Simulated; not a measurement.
Relaxation of [HOSi]+ (intended: bonds O1–Si2, Si2–H3; positions of O1 and Si2 exchanged; pre-relaxed with frozen-core CCSD(T)/6-31G). Method: frozen-core full CI/6-31G, restricted.

Input:
```yaml
crystal:
  periodic: [false, false, false]
  atoms:
    - { symbol: O, position_ang: [-0.216656, 0.006671, -0.00401] }
    - { symbol: Si, position_ang: [1.405294, -0.043265, 0.02601] }
    - { symbol: H, position_ang: [-1.188639, 0.036594, -0.022] }
basis:
  gaussian: { orbitals: "6-31G" }
correlation:
  method: fci
scf:
  omitted_lower_state_checks: [cluster_reference, increment]
total_charge: 1
magnetization:
  spin_polarized: false
relax:
  f_tol: 0.004
  max_steps: 150
  escape_saddle: false
```

Output:

```
[...]
these checks for a lower state are left out or cut short: cluster_reference, increment
integrals: 0.00 GiB planned
462 factors; integrals over basis functions are off by at most 5.0e-8 eV
mean field: 0.05 GiB planned
mean field evaluation 1: about -9897.4641 eV, gradient 6.8e1 eV
mean field evaluation 2: about -9897.4652 eV, gradient 6.8e1 eV
mean field evaluation 4: about -9906.3652 eV, gradient 4.1e0 eV
mean field evaluation 8: about -9906.4210 eV, gradient 4.6e-4 eV
mean field -9906.42098009 eV, -364.0542562050 hartree, gradient 1.4e-6 eV, S^2 0.000000; 0 other end points of the search recorded, 0 dependent functions left out
6 core orbitals not correlated
reference -9906.42098009 eV, -364.0542562050 hartree; 5, 5 occupied and 13, 13 virtual orbitals, 462 factors
configuration interaction: 5.78 GiB planned
state -9911.39147371 eV, -364.2369184765 hartree
the calculation of the forces begins
relax step   1: F+E_penalty+E_count = -9911.39147371 eV  Δ(F+E_penalty+E_count) = +0.000e0 eV  max|allowed force component| = 3.569e-2 eV/Å  Δτ_max = 0.0000 Å  (38 SCF iters, accepted)
these checks for a lower state are left out or cut short: starts, cluster_reference, orbital_swaps, neighbouring_geometries, increment
integrals: 0.00 GiB planned
462 factors; integrals over basis functions are off by at most 5.0e-8 eV
mean field: 0.05 GiB planned
mean field evaluation 16: about -9906.4200 eV, gradient 3.2e-2 eV
mean field -9906.41998410 eV, -364.0542196031 hartree, gradient 1.1e-6 eV, S^2 0.000000; 0 other end points of the search recorded, 0 dependent functions left out
6 core orbitals not correlated
reference -9906.41998410 eV, -364.0542196031 hartree; 5, 5 occupied and 13, 13 virtual orbitals, 462 factors
configuration interaction: 5.78 GiB planned
state -9911.39148948 eV, -364.2369190561 hartree
the calculation of the forces begins
relax step   2: F+E_penalty+E_count = -9911.39148948 eV  Δ(F+E_penalty+E_count) = -1.577e-5 eV  max|allowed force component| = 1.854e-2 eV/Å  Δτ_max = 0.0004 Å  (27 SCF iters, accepted)
these checks for a lower state are left out or cut short: starts, cluster_reference, orbital_swaps, neighbouring_geometries, increment
integrals: 0.00 GiB planned
462 factors; integrals over basis functions are off by at most 5.0e-8 eV
mean field: 0.05 GiB planned
mean field -9906.41915635 eV, -364.0541891838 hartree, gradient 7.3e-7 eV, S^2 0.000000; 0 other end points of the search recorded, 0 dependent functions left out
6 core orbitals not correlated
reference -9906.41915635 eV, -364.0541891838 hartree; 5, 5 occupied and 13, 13 virtual orbitals, 462 factors
configuration interaction: 5.78 GiB planned
state -9911.39149424 eV, -364.2369192309 hartree
the calculation of the forces begins
mean field evaluation 32: about -9906.4192 eV, gradient 7.3e-7 eV
relax step   3: F+E_penalty+E_count = -9911.39149424 eV  Δ(F+E_penalty+E_count) = -4.756e-6 eV  max|allowed force component| = 5.734e-4 eV/Å  Δτ_max = 0.0004 Å  (27 SCF iters, accepted)
these checks for a lower state are left out or cut short: cluster_reference, increment
integrals: 0.00 GiB planned
462 factors; integrals over basis functions are off by at most 5.0e-8 eV
mean field: 0.05 GiB planned
mean field -9906.41915635 eV, -364.0541891838 hartree, gradient 7.3e-7 eV, S^2 0.000000; 1 other end points of the search recorded, 0 dependent functions left out
6 core orbitals not correlated
reference -9906.41915635 eV, -364.0541891838 hartree; 5, 5 occupied and 13, 13 virtual orbitals, 462 factors
configuration interaction: 5.78 GiB planned
state -9911.39149424 eV, -364.2369192309 hartree
the calculation of the forces begins
Total energy: -9911.39149424 eV, -364.2369192309 hartree
Atom 0 at    -0.216830     0.006676    -0.004013 Å, force     0.000573    -0.000018     0.000011 eV/Å
Atom 1 at     1.406049    -0.043288     0.026024 Å, force    -0.000207     0.000006    -0.000004 eV/Å
Atom 2 at    -1.189221     0.036612    -0.022011 Å, force    -0.000366     0.000011    -0.000007 eV/Å
Dipole moment:     0.146139    -0.004499     0.002705 e Å
Checks for a lower state left out: cluster_reference, increment
```

Vibrations at the relaxed geometry, end of the output:

```
mean field: 0.05 GiB planned
mean field -9906.41581374 eV, -364.0540663451 hartree, gradient 2.1e-6 eV, S^2 0.000000; 0 other end points of the search recorded, 0 dependent functions left out
6 core orbitals not correlated
reference -9906.41581374 eV, -364.0540663451 hartree; 5, 5 occupied and 13, 13 virtual orbitals, 462 factors
configuration interaction: 5.78 GiB planned
state -9911.39134275 eV, -364.2369136636 hartree
the calculation of the forces begins
Total energy: -9911.39149424 eV, -364.2369192309 hartree
Atom 0 at    -0.216830     0.006676    -0.004013 Å, force     0.000575    -0.000018     0.000011 eV/Å
Atom 1 at     1.406049    -0.043288     0.026024 Å, force    -0.000208     0.000006    -0.000004 eV/Å
Atom 2 at    -1.189221     0.036612    -0.022011 Å, force    -0.000367     0.000011    -0.000007 eV/Å
Dipole moment:     0.146139    -0.004499     0.002705 e Å
Vibrations: 573.59 573.59 997.79 3761.73 cm⁻¹, zero-point energy 0.366169 eV
Checks for a lower state left out: cluster_reference, increment
```

Outcome: it keeps the bonding that the shown geometry already has, which is not the intended one; minimum. Full CI is exact only within this basis and frozen core, and gives the lowest state of the symmetry of its starting determinant. The intended structure (bonds O1–Si2, Si2–H3) lies 70.9 kcal/mol higher at this level. Bonds are judged by distance (1.2 times the sum of covalent radii, 1.32 for bridging hydrogen, 1.5 where pieces are held stiffly; atoms across a flat four-ring of two O, N, S or halogen bridges, and doubly bridged s-block atoms, are not joined).
